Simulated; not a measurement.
System: hydrogen fluoride with 2 CH3OH, C$_{2}$H$_{9}$FO$_{2}$, net charge 0, singlet state. 
Structure (B3LYP-D3(BJ)/def2-TZVP minimum search):
```xyz
14

F      0.9918    -1.6308    -0.4268
H      0.4530    -1.3170     0.3174
C      1.0924     2.0622    -1.0975
O      0.1473     0.9998    -0.9975
H      1.9457     1.9088    -0.4306
H      0.5787     2.9777    -0.8089
H      1.4546     2.1729    -2.1230
H      0.5852     0.1622    -1.2175
C     -1.8247    -0.8886     1.3485
O     -0.4731    -0.4433     1.2232
H     -2.4363    -0.1282     1.8388
H     -1.8140    -1.7846     1.9661
H     -2.2589    -1.1303     0.3749
H     -0.4338     0.3221     0.6117
```
Charge 0, spin multiplicity 1.

Atomisation energy built up term by term with the program (kcal/mol; UHF references for open shells; valence terms freeze the core; atomic spin-orbit terms are left out). Basis-set limits of correlation are two-point, X^-3; Hartree-Fock from the larger set.

| term | basis | kcal/mol |
|---|---|---|
| Hartree-Fock | cc-pVQZ | 846.79 |
| CCSD correlation | CBS(cc-pVTZ,cc-pVQZ) | 322.49 |
| (T) | CBS(cc-pVTZ,cc-pVQZ) | 17.94 |
| core correlation | cc-pwCVTZ | 3.15 |
| scalar relativity (X2C) | cc-pVTZ-DK against cc-pVTZ | -1.17 |
| sum: De |  | 1189.2 |

(T) makes 1.5 % of the CCSD(T) atomisation energy; under 5 % is typical of single-reference molecules.
